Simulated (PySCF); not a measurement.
Match the calculated data to a structure.

All candidates are C4H8FNSi2.

| technique | computed result |
| --- | --- |
| Dipole | 3.14 D [wB97X-D/def2-SVPD] |
| Polarisability | 102.9 au [wB97X-D/def2-SVPD] |
| UV, first state | lowest singlet excitation: 6.13 eV (202 nm, f = 0.010) [TDDFT wB97X-D/def2-SVPD] |
| Rotational structure | rotational constants A, B, C: 1.815, 1.152, 0.916 GHz [PBE0-D3(BJ)/def2-SVP] |
| UV, strongest line | among the 6 lowest singlet transitions: S6 at 7.47 eV (166 nm, f = 0.138) [TDDFT wB97X-D/def2-SVPD] |

Electronic properties: PySCF, gas phase, density fitting. Levels stand in brackets. Isolated species at its PBE0-D3(BJ)/def2-SVP geometry (one conformer only).

Question: Which candidate is it?
A. `N#C[Si@@H]1[SiH2]CC[C@H]1F`
B. `N#C[C@@H]1C[SiH2][SiH2][C@@H]1F`
C. `C[C@@H]1[SiH2][C@@H](F)[Si@H]1C#N`
D. `C#C[Si@@H]1C[C@@H](F)[SiH2]N1`

Answer: A. It is `N#C[Si@@H]1[SiH2]CC[C@H]1F`. Numbering: `[N:1]#[C:2][Si@@H:3]1[SiH2:4][CH2:5][CH2:6][C@H:7]1[F:8]`. Its formula, C4H8FNSi2, gives 3 degrees of unsaturation: 1 ring and 2 π bonds in the structure found. The optimised geometry has point group C1 and is an asymmetric top.

The others, at the same levels:
- `N#C[C@@H]1C[SiH2][SiH2][C@@H]1F` fails: its computed lowest singlet excitation is 6.62 eV (187 nm, f = 0.022) (against 6.13 eV), static isotropic polarisability is 104.5 au (against 102.9 au) and rotational constant A is 2.266 GHz (against 1.815 GHz).
- `C[C@@H]1[SiH2][C@@H](F)[Si@H]1C#N` fails: its computed strongest line among the 6 lowest singlet transitions is S3 at 6.68 eV (186 nm, f = 0.087) (against S6 at 7.47 eV), static isotropic polarisability is 100.2 au (against 102.9 au) and rotational constant A is 1.641 GHz (against 1.815 GHz).
- `C#C[Si@@H]1C[C@@H](F)[SiH2]N1` fails: its computed lowest singlet excitation is 5.94 eV (209 nm, f = 0.000) (against 6.13 eV), static isotropic polarisability is 100.6 au (against 102.9 au) and rotational constant A is 2.303 GHz (against 1.815 GHz).

Wall times with 16 atoms in the input: TDDFT wB97X-D/def2-SVPD (4 runs), 29 to 88 s each; PBE0-D3(BJ)/def2-SVP geometry optimisation (4 runs), 72 s to 1.7 min each. They ran on one thread of AMD EPYC 9R45 or Intel Xeon Platinum 8488C (where recorded). Each time covers all that its run computed. Some hosts were shared with other jobs.
